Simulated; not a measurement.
All-electron atom: Am I in [Hg] 5f7 6p5.75 7s2 6d0.25 (fractional occupations, a model configuration).

All-electron calculation, scalar-relativistic Kohn-Sham, PBE, spin-polarised, spherical densities, point nucleus; open shells are filled with parallel spins first (spin-orbit coupling, left out, can overturn this in heavy ions). Program: a radial shooting solver on a logarithmic mesh with Libxc functionals.

Energy parts (hartree):
total: -30390.4807
kinetic: 36321.9369
electron-nucleus: -77470.4840
Hartree: 11258.8344
exchange-correlation: -500.7680

Orbitals (lengths in bohr, moments of r in powers of bohr; <r^-3> diverges for s and p1/2):
1s up: occ. 1; eigenvalue (hartree) -4617.969; <r^2> 0.0002380; <1/r> 130.7
1s down: occ. 1; eigenvalue (hartree) -4617.969; <r^2> 0.0002380; <1/r> 130.7
2s up: occ. 1; eigenvalue (hartree) -874.1166; <r^2> 0.003543; <1/r> 30.79
2s down: occ. 1; eigenvalue (hartree) -874.1157; <r^2> 0.003543; <1/r> 30.79
2p up: occ. 3; eigenvalue (hartree) -716.9036; <r^2> 0.003231; <r^-3> 54570; <1/r> 25.17
2p down: occ. 3; eigenvalue (hartree) -716.9026; <r^2> 0.003231; <r^-3> 54570; <1/r> 25.17
3s up: occ. 1; eigenvalue (hartree) -222.9470; <r^2> 0.02271; <1/r> 11.31
3s down: occ. 1; eigenvalue (hartree) -222.9204; <r^2> 0.02271; <1/r> 11.31
3p up: occ. 3; eigenvalue (hartree) -179.6817; <r^2> 0.02471; <r^-3> 13410; <1/r> 9.737
3p down: occ. 3; eigenvalue (hartree) -179.6537; <r^2> 0.02471; <r^-3> 13410; <1/r> 9.738
3d up: occ. 5; eigenvalue (hartree) -144.1979; <r^2> 0.02063; <r^-3> 1444; <1/r> 8.999
3d down: occ. 5; eigenvalue (hartree) -144.1760; <r^2> 0.02063; <r^-3> 1444; <1/r> 9.000
4s up: occ. 1; eigenvalue (hartree) -57.84358; <r^2> 0.1041; <1/r> 4.942
4s down: occ. 1; eigenvalue (hartree) -57.82613; <r^2> 0.1041; <1/r> 4.941
4p up: occ. 3; eigenvalue (hartree) -43.74054; <r^2> 0.1227; <r^-3> 3586; <1/r> 4.305
4p down: occ. 3; eigenvalue (hartree) -43.72613; <r^2> 0.1227; <r^-3> 3585; <1/r> 4.304
4d up: occ. 5; eigenvalue (hartree) -30.25617; <r^2> 0.1334; <r^-3> 354.3; <1/r> 3.888
4d down: occ. 5; eigenvalue (hartree) -30.24022; <r^2> 0.1333; <r^-3> 354.2; <1/r> 3.888
4f up: occ. 7; eigenvalue (hartree) -16.20035; <r^2> 0.1301; <r^-3> 80.30; <1/r> 3.548
4f down: occ. 7; eigenvalue (hartree) -16.17475; <r^2> 0.1299; <r^-3> 80.29; <1/r> 3.548
5s up: occ. 1; eigenvalue (hartree) -13.01465; <r^2> 0.4387; <1/r> 2.248
5s down: occ. 1; eigenvalue (hartree) -12.92924; <r^2> 0.4363; <1/r> 2.256
5p up: occ. 3; eigenvalue (hartree) -8.60336; <r^2> 0.5621; <r^-3> 874.8; <1/r> 1.927
5p down: occ. 3; eigenvalue (hartree) -8.49056; <r^2> 0.5583; <r^-3> 884.3; <1/r> 1.935
5d up: occ. 5; eigenvalue (hartree) -4.14815; <r^2> 0.7748; <r^-3> 71.12; <1/r> 1.605
5d down: occ. 5; eigenvalue (hartree) -4.00883; <r^2> 0.7690; <r^-3> 72.15; <1/r> 1.614
5f up: occ. 7; eigenvalue (hartree) -0.16153; <r^2> 2.216; <r^-3> 7.296; <1/r> 1.022
5f down: occ. 0; eigenvalue (hartree) -0.02069; <r^2> 3.063; <r^-3> 6.786; <1/r> 0.9732
6s up: occ. 1; eigenvalue (hartree) -1.93984; <r^2> 2.128; <1/r> 0.9578
6s down: occ. 1; eigenvalue (hartree) -1.79253; <r^2> 2.174; <1/r> 0.9470
6p up: occ. 3; eigenvalue (hartree) -0.89864; <r^2> 3.366; <r^-3> 136.3; <1/r> 0.7482
6p down: occ. 2.75; eigenvalue (hartree) -0.78500; <r^2> 3.547; <r^-3> 127.0; <1/r> 0.7283
6d up: occ. 0.25; eigenvalue (hartree) -0.06594; <r^2> 13.94; <r^-3> 3.564; <1/r> 0.3934
6d down: occ. 0; eigenvalue (hartree) -0.03023; <r^2> 22.32; <r^-3> 2.192; <1/r> 0.3251
7s up: occ. 1; eigenvalue (hartree) -0.15673; <r^2> 17.73; <1/r> 0.3163
7s down: occ. 1; eigenvalue (hartree) -0.13500; <r^2> 19.89; <1/r> 0.2977

The highest occupied level is 6d up at -1.794 eV. Spin moment in Bohr magnetons: 7.5. The density falls to 0.001 e/bohr^3 at r = 5.21 bohr. Summed over all electrons, <r^2> = 97.25 bohr^2, which gives a Langevin (diamagnetic) susceptibility term of -77 x 10^-6 cm^3/mol.

Run time: the run behind this took 0.54 s of wall time on one thread of Arm Neoverse N1. The host was shared, so the time is rough.
